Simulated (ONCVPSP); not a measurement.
## Logarithmic derivatives: curium (Cm), ONCV

```
Element                 : curium
Generator               : ONCVPSP 4.0.1
Type                    : optimised norm-conserving Vanderbilt (ONCV)
Functional              : LDA (Perdew-Zunger)
Relativity              : fully relativistic
Frozen core             : [Xe] 4f14 5d10
Valence charge          : 18
Reference configuration : 5f7 6s2 6p6 6d1 7s1 (charge +1)
Partial waves           : 6s+7s: rc 2.10 bohr, ncon 4, nbas 7, qcut 4.3 1/bohr, 2 projectors; 6p: rc 2.75 bohr, ncon 3, nbas 7, qcut 4.7 1/bohr, 2 projectors, debl 0.7 Ha; 6d: rc 3.00 bohr, ncon 4, nbas 9, qcut 4.3 1/bohr, 2 projectors, debl 1.6 Ha; 5f: rc 1.15 bohr, ncon 3, nbas 7, qcut 10.1 1/bohr, 3 projectors, debl 1.3 Ha
Local potential         : polynomial inside 0.85 bohr (lpopt 3, dvloc0 0 Ha)
Core correction         : Teter function, fcfact 5.75, rcfact 1.5
```

Open shells are filled in proportion to 2j + 1.

In the p channel the program set the typed energies aside and used -1.094, 0.250 Ha (j = l + 1/2; the other j can differ).

The phase is arctan(r·R′/R) of the radial function R(r), unwrapped; energies in Ha, scanned from -4 to 5 Ha. A pole is an energy at which the radial function vanishes at the test radius. The pseudo phase is shifted by a multiple of π to meet the all-electron one at the reference energy, and phase errors are pseudo minus all-electron; the curves can meet again beyond the range given. Levels narrower than the energy grid can be missing from the lists of poles. Where the grid stepped over a known ghost or core level, its pole and its step of π were put in at the level’s energy.

Task: For each channel, where are the poles, and over which energies does the pseudopotential scatter like the atom?

Result:

```
channel  radius (bohr)  reference energy (Ha)  poles, all-electron      poles, pseudo  unbroken range about the reference energy with phases within 0.05 rad  phase error 1 Ha above the reference energy (rad)
      s           2.13                  -0.37          -1.99, 4.27        -1.99, 3.59                                                              below 3.7                                             -0.007
   p3/2           2.79                  -1.09          -0.92, 2.46        -0.92, 2.37                                                              below 3.2                                             -0.000
   p1/2           2.79                  -1.53          -1.46, 1.83        -1.46, 1.81                                                              below 3.0                                             -0.000
   d5/2           3.05                  -0.29           0.14, 2.96  -1.02, 0.14, 2.94                                                            -1.0 to 4.2                                             -0.000
   d3/2           3.05                  -0.31           0.06, 2.83         0.06, 2.82                                                              below 4.2                                             +0.000
   f7/2           1.16                  -0.46                 2.87               2.87                                                        the whole range                                             -0.000
   f5/2           1.16                  -0.52                 2.68               2.68                                                        the whole range                                             -0.000
```

Note: ghosts flagged at negative energy: s at -331.1 eV, p3/2 at -180.4 eV, d5/2 at -27.8 eV, p1/2 at -108.7 eV; GHOST(+) flags only above 600 eV. A true bound ghost makes a file unfit for plane-wave use.

Phases in the f7/2 channel:

```json
{"E (Ha)": "-3.98", "all-electron": "0.963", "pseudo": "0.963"}
{"E (Ha)": "-3.50", "all-electron": "0.859", "pseudo": "0.859"}
{"E (Ha)": "-3.02", "all-electron": "0.708", "pseudo": "0.708"}
{"E (Ha)": "-2.54", "all-electron": "0.478", "pseudo": "0.478"}
{"E (Ha)": "-2.06", "all-electron": "0.136", "pseudo": "0.136"}
{"E (Ha)": "-1.58", "all-electron": "-0.292", "pseudo": "-0.293"}
{"E (Ha)": "-1.10", "all-electron": "-0.684", "pseudo": "-0.684"}
{"E (Ha)": "-0.62", "all-electron": "-0.963", "pseudo": "-0.963"}
{"E (Ha)": "-0.14", "all-electron": "-1.147", "pseudo": "-1.147"}
{"E (Ha)": "0.34", "all-electron": "-1.271", "pseudo": "-1.271"}
{"E (Ha)": "0.82", "all-electron": "-1.360", "pseudo": "-1.360"}
{"E (Ha)": "1.30", "all-electron": "-1.427", "pseudo": "-1.427"}
{"E (Ha)": "1.78", "all-electron": "-1.480", "pseudo": "-1.480"}
{"E (Ha)": "2.26", "all-electron": "-1.524", "pseudo": "-1.524"}
{"E (Ha)": "2.74", "all-electron": "-1.562", "pseudo": "-1.562"}
{"E (Ha)": "3.22", "all-electron": "-1.595", "pseudo": "-1.595"}
{"E (Ha)": "3.70", "all-electron": "-1.627", "pseudo": "-1.627"}
{"E (Ha)": "4.18", "all-electron": "-1.658", "pseudo": "-1.658"}
{"E (Ha)": "4.66", "all-electron": "-1.688", "pseudo": "-1.688"}
```

Timing: the ONCVPSP run behind this took 15 s of wall time on one thread (processor not recorded).
